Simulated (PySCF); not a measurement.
Structure from 2D NMR

Compound of formula C6HF5. Correlations simulated from computed shifts and the bond graph:

HSQC (one-bond C–H):
| δH | δC |
| --- | --- |
| 6.87 | 105.1 |

HMBC (two and three bonds, from the bond graph):
| δH | δC |
| --- | --- |
| 6.87 | 156.0, 146.7 |

Carbons without hydrogens: δ 156.0, 152.2, 146.7.

Theory: coordinates at the PBE0-D3(BJ)/def2-TZVP level, σ from GIAO-B97-2/pcSseg-2, in PySCF 2.14 (relativity neglected, one conformer, gas phase, rapidly exchanging positions averaged).

Chemical shifts δ = σref − σ; 1H (σ = 31.64 ppm) and 13C (σ = 185.38 ppm) vs TMS, all at this level.

Exchangeable hydrogens are left out of these lists.

**Question.** Which molecule is this?

**Answer.** C6HF5 (F-2,6) (Fc1cc(F)c(F)c(F)c1F).

Atoms are numbered as in `[F:1][c:2]1[cH:3][c:4]([F:5])[c:6]([F:7])[c:8]([F:9])[c:10]1[F:11]`. Each H is labelled by its parent atom.

1. δC 156.0 is C2/C4, an aromatic carbon bearing fluorine.
2. δC 152.2 is C8, an aromatic carbon bearing fluorine.
3. δC 146.7 is C6/C10, an aromatic carbon bearing fluorine.
4. δC 105.1 is C3, an aromatic CH (δH 6.87).
5. HMBC from δH 6.87 reaches the proton-free carbons C2/C4, C6/C10.

The shifts were computed for this structure.

Shifts are as computed. Against solution values, carbons near 30 ppm lie about +3 ppm off and those near 130 ppm about +7 ppm. Of 1211 compounds with measured shifts, 218 miss one by over three times the rms of a fit or turn the order of signals round; such compounds aren't used in these exercises.

Cost: the B97-2/pcSseg-2 NMR shielding run behind this (12 atoms in its input) took 2.7 min of wall time on 2 threads of Intel Xeon at 2.5 GHz, with a peak memory of 2.8 GiB. The host was shared with other jobs, which can slow a run.
